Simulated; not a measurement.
Reactions of FH2O3V (`[O]=[V]([OH])([OH])[F]`).

Computed with an electronic-structure code on PBE0-D4/def2-TZVP structures; ΔE is electronic, products minus reactants. CBS: MP2 limit from def2 TZ/QZ plus the TZ coupled-cluster correction, frozen cores. Functionals use def2-TZVPP. B3LYP here is the variant with VWN-RPA as its local correlation; programs differ in this. Elements past krypton have def2 core potentials. For Ge, Mg, Sn, V, W outer-core shells are correlated without core-valence functions, which leaves a few kJ/mol of doubt a bond. Scalar relativity is left out up to krypton. Each species was taken in one conformer, which may not be the lowest.

```json
{"reaction": "`[O]=[V]([OH])([OH])[F]` + `C[Si](C)(C)C` → `[CH3][V](=[O])([OH])[F]` + `C[Si](C)(C)O`", "CCSD(T)/CBS(def2) (kcal/mol)": "5.2"}
{"reaction": "`[O]=[V]([OH])([OH])[F]` + `O[BH][AlH2]` → `[O]=[V]([OH])([OH])[OH]` + `F[BH][AlH2]`", "CCSD(T)/CBS(def2) (kcal/mol)": "6.7"}
{"reaction": "`[O]=[V]([OH])([OH])[F]` + `N[CH2][SnH3]` → `[NH2][V](=[O])([OH])[OH]` + `F[CH2][SnH3]`", "CCSD(T)/CBS(def2) (kcal/mol)": "25.7"}
{"reaction": "`[O]=[V]([OH])([OH])[F]` + `[NH]=[W](=[NH])([Cl])[Cl]` → `[O]=[V]([OH])([F])[Cl]` + `[NH]=[W](=[NH])([OH])[Cl]`", "CCSD(T)/CBS(def2) (kcal/mol)": "4.4"}
{"reaction": "`[O]=[V]([OH])([OH])[F]` + `C[O][AlH][Cl]` → `[O]=[V]([OH])([OH])[Cl]` + `C[O][AlH][F]`", "CCSD(T)/CBS(def2) (kcal/mol)": "?"}
{"reaction": "`[O]=[V]([OH])([OH])[F]` + `CC#[C][GeH3]` → `[CH3][V](=[O])([OH])[OH]` + `FC#[C][GeH3]`", "CCSD(T)/CBS(def2) (kcal/mol)": "67.4"}
{"reaction": "`[O]=[V]([OH])([OH])[F]` + `C[O][Mg][SH]` → `C[O][V](=[O])([OH])[F]` + `[OH][Mg][SH]`", "CCSD(T)/CBS(def2) (kcal/mol)": "?"}
```

Question: Fill in the missing values. (An estimate is asked.)

Answer: the program gave: `[O]=[V]([OH])([OH])[F]` + `C[O][AlH][Cl]` → `[O]=[V]([OH])([OH])[Cl]` + `C[O][AlH][F]`: -5.2 kcal/mol; `[O]=[V]([OH])([OH])[F]` + `C[O][Mg][SH]` → `C[O][V](=[O])([OH])[F]` + `[OH][Mg][SH]`: -4.9 kcal/mol.

Largest T1 diagnostic: 0.033, for `[NH2][V](=[O])([OH])[OH]`, so its coupled-cluster energy is less sure.

Wall times of runs on species here (5 to 17 atoms): PBE0-D4/def2-TZVPP single point (22 runs), 0.7 to 9 s each on 2 to 4 threads, plus one NVIDIA H100 GPU for 2 of the runs; PBE0-D4/def2-TZVP vibrational analysis (20 runs), 17 s to 3.3 min each on 2 to 4 threads, plus one NVIDIA H100 GPU for 2 of the runs. They ran on various AMD EPYC, Arm Neoverse and Intel Xeon processors (where recorded). Some hosts and some GPUs were shared, so the times are rough. The program was a development build.
